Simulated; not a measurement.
`C[SiH](Cl)CN` and `NC[SiH](Cl)Cl` differ in one atom or group.

PBE0-D4/def2-TZVP geometries, multiplicity 1. Each molecule was computed in one conformer, which needn't be the lowest.

```
                                          property  `C[SiH](Cl)CN`
                LUMO energy (PBE0/def2-TZVPP) / eV            0.74
size of the dipole moment (ωB97M-V/def2-TZVPP) / D            2.28
              HOMO–LUMO gap (PBE0/def2-TZVPP) / eV            7.71
           HOMO–LUMO gap (ωB97M-V/def2-TZVPP) / eV           11.75
               HOMO energy (B3LYP/def2-TZVPP) / eV           -6.74
  size of the dipole moment (B3LYP/def2-TZVPP) / D            2.26
```

Q: Give the same properties after the change, and the shifts. (An estimate is asked.)

A: the program gave:
| property | `NC[SiH](Cl)Cl` | shift |
| --- | --- | --- |
| LUMO energy (PBE0/def2-TZVPP) / eV | 0.21 | -0.53 |
| size of the dipole moment (ωB97M-V/def2-TZVPP) / D | 0.92 | -1.36 |
| HOMO–LUMO gap (PBE0/def2-TZVPP) / eV | 7.21 | -0.50 |
| HOMO–LUMO gap (ωB97M-V/def2-TZVPP) / eV | 11.30 | -0.45 |
| HOMO energy (B3LYP/def2-TZVPP) / eV | -6.77 | -0.03 |
| size of the dipole moment (B3LYP/def2-TZVPP) / D | 0.94 | -1.32 |

Dipoles are sizes alone; their direction can turn.

B3LYP here is the variant with VWN-RPA as its local correlation; programs differ in this.

Positive LUMOs are unbound, so they and the gaps depend on the basis.

Wall times of runs on species here (10 to 13 atoms): PBE0-D4/def2-TZVPP single point (2 runs), 3.3 to 4.1 s each; wB97M-V/def2-TZVPP single point (2 runs), 12 to 15 s each; PBE0-D4/def2-TZVP relaxation (2 runs), 26 to 29 s each. They ran on 4 threads of Arm Neoverse V1 or Arm Neoverse V2. The hosts were shared, and the program was a development build.
